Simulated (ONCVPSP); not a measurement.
# PBE ONCV dataset for zirconium (Zr), fully relativistic all-electron reference.

* Element: zirconium (Zr)
* Generator: ONCVPSP 4.0.1
* Type: optimised norm-conserving Vanderbilt (ONCV)
* Functional: PBE
* Relativity: fully relativistic
* Frozen core: [Kr]
* Valence charge: 4
* Reference configuration: 4d2 5s2
* Partial waves: 5s: rc 1.90 bohr, ncon 4, nbas 8, qcut 3.1 1/bohr, local; p scattering state at 0.34 Ha: rc 2.30 bohr, ncon 3, nbas 6, qcut 2.9 1/bohr, 2 projectors, debl 2.9 Ha; 4d: rc 1.90 bohr, ncon 4, nbas 8, qcut 4.7 1/bohr, 2 projectors, debl 3.1 Ha
* Local potential: the s channel
* Core correction: Teter function, parameters optimised by the program

Open shells are filled in proportion to 2j + 1.

Problem. Does the generator finish with these settings?

Solution. No. ONCVPSP 4.0.1 stopped with "optimize: ERROR ps0norm > uunorm, code will stop": the continuity conditions at rc already need more norm inside rc than the all-electron wave has, so norm conservation cannot be met. It happened in the s channel.

Timing: the ONCVPSP run behind this lasted 0.4 s of wall time on one thread (processor not recorded).
